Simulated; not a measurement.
Reaction (ligand exchange at the Si–N bond): `C[SiH](N)N` + HCl → `C[SiH](N)Cl` + NH₃

Gas-phase electronic energies from the program, PBE0-D4/def2-TZVP geometries. CCSD(T)/CBS is the MP2 limit (def2-TZVPP, def2-QZVPP) plus CCSD(T) − MP2 in def2-TZVPP, frozen cores. This one scheme is used for every species. Functionals use def2-TZVPP. B3LYP here is the variant with VWN-RPA as its local correlation; programs differ in this. HSE06 is defined as in plane-wave codes. Each species was taken in one conformer, which may not be the lowest.

```tsv
level	ΔE (kJ/mol)	difference from CCSD(T)/CBS
LDA (SPW92)	-51.9	3.7
PBE-D4	-60.4	-4.8
revPBE-D4	-59.8	-4.2
BLYP-D4	-56.6	-1.0
r2SCAN-D4	-59.2	-3.6
B97M-V	-58.9	-3.3
PBE0-D4	-59.7	-4.1
B3LYP-D4	-56.2	-0.6
r2SCANh-D4	-58.9	-3.3
r2SCAN0-D4	-58.6	-3.0
BHLYP-D4	-56.1	-0.5
CAM-B3LYP-D4	-52.5	3.1
ωB97X-V	-57.0	-1.4
ωB97M-V	-57.0	-1.4
B2PLYP	-56.0	-0.4
PBE-QIDH	-58.2	-2.6
PBE	-60.6	-5.0
revPBE	-63.2	-7.6
BLYP	-57.1	-1.5
PBE0	-59.8	-4.2
B3LYP	-56.2	-0.6
r2SCAN0	-58.7	-3.1
HSE06	-59.9	-4.3
BHLYP	-55.0	0.6
CAM-B3LYP	-52.3	3.3
LC-ωPBE	-55.3	0.3
RPA@PBE/def2-TZVPP	-50.6	5.0
HF/def2-SVP	-60.5	-4.9
MP2/def2-SVP	-58.1	-2.5
CCSD/def2-SVP	-56.1	-0.5
CCSD(T)/def2-SVP	-56.4	-0.8
HF/def2-TZVPP	-56.1	-0.5
MP2/def2-TZVPP	-56.3	-0.7
CCSD/def2-TZVPP	-52.0	3.6
CCSD(T)/def2-TZVPP	-52.8	2.8
HF/def2-QZVPP	-55.5	0.1
SCS-MP2/def2-QZVPP	-55.9	-0.3
HF/CBS(def2)	-55.4	0.2
MP2/CBS(def2)	-59.1	-3.5
CCSD/CBS(def2)	-54.8	0.8
CCSD(T)/CBS	-55.6	0
```

(1) What do rigid-rotor, harmonic-oscillator terms from PBE0-D4/def2-TZVP frequencies (298.15 K, 1 bar) make of the CCSD(T)/CBS value? (Estimate.)

Largest T1 diagnostic among the species: 0.009.

## Answers

(1) Computed: ΔZPE = +9.2 kJ/mol, ΔH = -46.9 kJ/mol, ΔS = 4 J/(mol·K), ΔG = -48.1 kJ/mol.

Leaving LDA and LC-ωPBE aside and taking each functional with its dispersion term where it has one, the values spread over 8.0 kJ/mol, from PBE-D4 to CAM-B3LYP-D4. LDA lies +8.7 kJ/mol from PBE without D4.

CCSD(T)/CBS has its own doubt, a few kJ/mol and more with outer-core shells, so smaller differences from it don't rank the levels.

Wall times of runs on species here (2 to 12 atoms): LC-wPBE/def2-TZVPP single point, 0.75 s on 2 threads; BHLYP-D4/def2-TZVPP single point (4 runs), 0.25 to 3.4 s each on 2 to 4 threads; B97M-V/def2-TZVPP single point (4 runs), 0.7 to 8 s each on 2 to 4 threads; PBE0-D4/def2-TZVP vibrational analysis (4 runs), 1.5 s to 1.8 min each on 2 to 4 threads, plus one NVIDIA H100 GPU for one of the runs. They ran on AMD EPYC 7R13 or Arm Neoverse V2 (where recorded). Some hosts and some GPUs were shared with other jobs. The program was a development build.
